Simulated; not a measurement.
Steps of a relaxation of C2H6AlClO2, SMILES `C[O][Al]([OH])[CH2]Cl` with RKS PBE0-D4/def2-TZVP.

```sh
$ dft run in.yaml --threads 2 --pin off --events-out ev --progress --plain --max-ram 22528MiB --backend cuda --devices 0, --max-vram 18GiB
```

```yaml
crystal:
  periodic: [false, false, false]
  atoms:
    - {symbol: C, position_ang: [-0.076308, -1.807663, 1.055356]}
    - {symbol: O, position_ang: [0.573713, -1.183514, -0.019500]}
    - {symbol: Al, position_ang: [0.517504, 0.363089, -0.747647]}
    - {symbol: O, position_ang: [1.169699, 0.590309, -2.316071]}
    - {symbol: C, position_ang: [-0.315929, 1.909612, 0.119924]}
    - {symbol: Cl, position_ang: [-2.048333, 1.290257, -0.095774]}
    - {symbol: H, position_ang: [-0.944811, -1.222880, 1.439157]}
    - {symbol: H, position_ang: [0.623237, -1.973381, 1.907111]}
    - {symbol: H, position_ang: [-0.459436, -2.807371, 0.748040]}
    - {symbol: H, position_ang: [1.461564, -0.160719, -2.856481]}
    - {symbol: H, position_ang: [-0.255625, 2.881528, -0.405272]}
    - {symbol: H, position_ang: [-0.168374, 2.065633, 1.205157]}
basis:
  gaussian: {orbitals: def2-TZVP}
hamiltonian: {xc: pbe0, dispersion: d4}
relax: {f_tol: 0.005, max_steps: 150}
```

Positions (Å) and forces (eV/Å) along the path, 11 of 18 steps:

```xyz
12
step=1 energy=-25377.5101 eV
C    -0.076   -1.808    1.055   -0.209   -0.204    0.364
O     0.574   -1.184   -0.019   -0.156    0.514   -0.092
Al    0.518    0.363   -0.748    0.103   -0.468   -0.163
O     1.170    0.590   -2.316   -0.024   -0.608    0.184
C    -0.316    1.910    0.120   -0.111    0.245    0.160
Cl   -2.048    1.290   -0.096    0.452    0.207    0.058
H    -0.945   -1.223    1.439    0.463   -0.262   -0.230
H     0.623   -1.973    1.907   -0.308    0.135   -0.486
H    -0.459   -2.807    0.748    0.220    0.544    0.085
H     1.462   -0.161   -2.856   -0.208    0.537    0.431
H    -0.256    2.882   -0.405   -0.090   -0.538    0.266
H    -0.168    2.066    1.205   -0.134   -0.103   -0.576
12
step=2 energy=-25377.5649 eV
C    -0.075   -1.796    1.053   -0.077   -0.099    0.158
O     0.560   -1.183   -0.030   -0.056    0.387   -0.175
Al    0.496    0.350   -0.754    0.157   -0.268   -0.084
O     1.166    0.583   -2.303   -0.097   -0.198    0.222
C    -0.315    1.893    0.120   -0.189    0.033    0.046
Cl   -2.045    1.307   -0.097    0.190    0.067    0.011
H    -0.919   -1.205    1.443    0.143   -0.084   -0.069
H     0.636   -1.961    1.878   -0.105    0.038   -0.153
H    -0.467   -2.779    0.749    0.067    0.167    0.043
H     1.476   -0.159   -2.828   -0.048    0.143    0.098
H    -0.256    2.856   -0.393    0.015   -0.154    0.075
H    -0.180    2.038    1.195    0.000   -0.030   -0.172
12
step=3 energy=-25377.5764 eV
C    -0.073   -1.785    1.051    0.017   -0.026    0.024
O     0.550   -1.177   -0.042   -0.019    0.058   -0.027
Al    0.499    0.347   -0.750    0.031   -0.034   -0.040
O     1.159    0.579   -2.290   -0.018   -0.005    0.048
C    -0.323    1.878    0.122   -0.117   -0.054   -0.016
Cl   -2.045    1.307   -0.115    0.078    0.043    0.010
H    -0.898   -1.186    1.453   -0.011    0.017    0.002
H     0.648   -1.956    1.856    0.015   -0.007    0.014
H    -0.479   -2.756    0.752   -0.011   -0.019   -0.001
H     1.475   -0.157   -2.811    0.024   -0.007   -0.039
H    -0.246    2.837   -0.384    0.007    0.027   -0.008
H    -0.190    2.015    1.192    0.003    0.006    0.034
12
step=5 energy=-25377.5794 eV
C    -0.064   -1.784    1.061    0.005    0.020   -0.013
O     0.516   -1.187   -0.062   -0.028   -0.062    0.070
Al    0.484    0.338   -0.764    0.008    0.043    0.004
O     1.171    0.581   -2.288    0.015   -0.038   -0.020
C    -0.348    1.864    0.116    0.025    0.026   -0.010
Cl   -2.072    1.352   -0.160   -0.033    0.001    0.001
H    -0.841   -1.156    1.518    0.044   -0.035   -0.020
H     0.699   -1.993    1.821   -0.039    0.005   -0.037
H    -0.527   -2.736    0.777    0.016    0.035    0.019
H     1.513   -0.143   -2.811   -0.008    0.035    0.005
H    -0.229    2.833   -0.366   -0.004   -0.025    0.014
H    -0.226    1.977    1.192   -0.001   -0.005   -0.013
12
step=9 energy=-25377.5805 eV
C    -0.060   -1.779    1.066   -0.022   -0.025    0.040
O     0.506   -1.197   -0.070    0.018    0.018   -0.021
Al    0.486    0.331   -0.769   -0.010   -0.011   -0.007
O     1.198    0.585   -2.278    0.002    0.007   -0.003
C    -0.374    1.848    0.103   -0.007   -0.005    0.003
Cl   -2.106    1.355   -0.150    0.014    0.002    0.004
H    -0.757   -1.106    1.583    0.018   -0.021   -0.012
H     0.725   -2.067    1.776   -0.024    0.004   -0.015
H    -0.612   -2.684    0.788    0.015    0.030    0.009
H     1.564   -0.120   -2.810   -0.001   -0.004    0.005
H    -0.252    2.815   -0.381    0.001    0.002   -0.002
H    -0.238    1.964    1.177   -0.004    0.002   -0.001
12
step=10 energy=-25377.5806 eV
C    -0.059   -1.778    1.067   -0.028   -0.023    0.031
O     0.509   -1.196   -0.069    0.008    0.013   -0.009
Al    0.483    0.331   -0.771    0.009   -0.005    0.007
O     1.199    0.585   -2.278   -0.004    0.005   -0.004
C    -0.375    1.848    0.101   -0.007   -0.006    0.003
Cl   -2.108    1.353   -0.144    0.000   -0.001   -0.003
H    -0.752   -1.104    1.586    0.022   -0.016   -0.014
H     0.723   -2.076    1.774   -0.017    0.008   -0.019
H    -0.618   -2.678    0.785    0.015    0.025    0.008
H     1.568   -0.119   -2.809   -0.002   -0.003    0.005
H    -0.256    2.814   -0.384    0.000    0.005   -0.003
H    -0.238    1.966    1.175    0.005    0.000   -0.001
12
step=11 energy=-25377.5807 eV
C    -0.059   -1.778    1.066   -0.013   -0.012    0.010
O     0.516   -1.194   -0.065    0.005    0.004    0.003
Al    0.487    0.332   -0.768    0.002   -0.006    0.001
O     1.200    0.585   -2.278    0.001    0.003   -0.004
C    -0.377    1.848    0.100   -0.002   -0.002    0.001
Cl   -2.106    1.342   -0.138   -0.004   -0.001   -0.003
H    -0.742   -1.098    1.592    0.005    0.002   -0.003
H     0.719   -2.091    1.770    0.000    0.004   -0.009
H    -0.631   -2.667    0.780    0.005    0.006   -0.002
H     1.570   -0.119   -2.807   -0.003   -0.001    0.006
H    -0.264    2.813   -0.391    0.000    0.002    0.000
H    -0.237    1.972    1.173    0.005    0.000   -0.001
12
step=14 energy=-25377.5808 eV
C    -0.057   -1.776    1.068    0.005   -0.001   -0.005
O     0.528   -1.191   -0.059   -0.005   -0.001    0.008
Al    0.491    0.333   -0.766    0.000   -0.001    0.000
O     1.206    0.586   -2.275    0.001    0.002   -0.002
C    -0.386    1.846    0.095   -0.001    0.001    0.000
Cl   -2.113    1.328   -0.132    0.001    0.000    0.000
H    -0.700   -1.080    1.620    0.002   -0.003   -0.001
H     0.719   -2.139    1.750   -0.005    0.002   -0.003
H    -0.670   -2.633    0.769    0.003    0.004    0.003
H     1.582   -0.119   -2.798    0.000   -0.002    0.000
H    -0.281    2.809   -0.403    0.000   -0.001    0.001
H    -0.241    1.980    1.166    0.000    0.000    0.000
12
step=16 energy=-25377.5809 eV
C    -0.054   -1.776    1.069    0.000   -0.001   -0.001
O     0.526   -1.190   -0.058   -0.001    0.000    0.001
Al    0.489    0.334   -0.766    0.001    0.001    0.000
O     1.207    0.587   -2.274   -0.001   -0.002    0.000
C    -0.389    1.847    0.094    0.002    0.000   -0.001
Cl   -2.115    1.331   -0.143    0.000    0.000    0.000
H    -0.685   -1.077    1.631    0.000    0.001    0.000
H     0.724   -2.152    1.742    0.000    0.000   -0.001
H    -0.680   -2.624    0.771    0.000    0.000    0.000
H     1.583   -0.121   -2.795    0.000    0.001    0.000
H    -0.280    2.810   -0.401    0.000    0.000    0.000
H    -0.248    1.977    1.166   -0.001    0.000    0.001
12
step=17 energy=-25377.5809 eV rejected
C    -0.054   -1.776    1.069    0.000   -0.001    0.002
O     0.526   -1.189   -0.058    0.003    0.001   -0.001
Al    0.491    0.335   -0.765   -0.006   -0.002   -0.005
O     1.206    0.586   -2.274    0.002   -0.001    0.003
C    -0.389    1.847    0.094    0.004    0.001    0.001
Cl   -2.115    1.330   -0.148    0.000    0.000    0.000
H    -0.681   -1.077    1.635   -0.001    0.002    0.000
H     0.725   -2.155    1.740    0.001   -0.001    0.001
H    -0.683   -2.622    0.771    0.000   -0.001   -0.001
H     1.582   -0.122   -2.795    0.000    0.001   -0.001
H    -0.280    2.811   -0.400    0.000    0.000    0.000
H    -0.252    1.976    1.166   -0.001    0.000    0.000
12
step=18 energy=-25377.5809 eV
C    -0.054   -1.776    1.069    0.000    0.000    0.001
O     0.526   -1.189   -0.058    0.001    0.001   -0.001
Al    0.489    0.334   -0.766    0.000    0.001    0.000
O     1.206    0.586   -2.274    0.000   -0.001    0.001
C    -0.389    1.847    0.094    0.002    0.001    0.000
Cl   -2.115    1.331   -0.146   -0.002   -0.001   -0.001
H    -0.684   -1.077    1.633    0.000    0.000    0.000
H     0.724   -2.153    1.741    0.000    0.000    0.000
H    -0.681   -2.623    0.771    0.000    0.000    0.000
H     1.583   -0.121   -2.795    0.000    0.001    0.000
H    -0.280    2.811   -0.400    0.000    0.000    0.000
H    -0.250    1.976    1.166    0.000    0.000    0.000
```

Run time 46 s (2 threads of an AMD EPYC 7R13 on a shared host and a share of an NVIDIA H100 80 GB); peak host memory 0.89 GiB.
